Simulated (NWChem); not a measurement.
# BNH₆; SMILES of its parts B.N

```xyz
8

B      0.0000     0.0000     0.9161
H      0.8345     0.8345     1.2417
H     -1.1400     0.3055     1.2417
H      0.3055    -1.1400     1.2417
N      0.0000     0.0000    -0.7196
H      0.9188    -0.2462    -1.0894
H     -0.2462     0.9188    -1.0894
H     -0.6726    -0.6726    -1.0894
```
Atoms are numbered in this order, from 1.

Program: NWChem. Pople sets run with spherical d functions. All runs use the structure optimised with PBE0/def2-SVP.

Task: Among these, which level gives the highest value of “highest occupied level (eV)”?
A) B3LYP/6-311G**
B) B3LYP/3-21G
C) B3LYP/STO-3G
D) B3LYP/6-31G*

Result: C, B3LYP/STO-3G. Values: B3LYP/6-311G** -7.53; B3LYP/6-31G* -7.19; B3LYP/3-21G -7.15; B3LYP/STO-3G -5.36
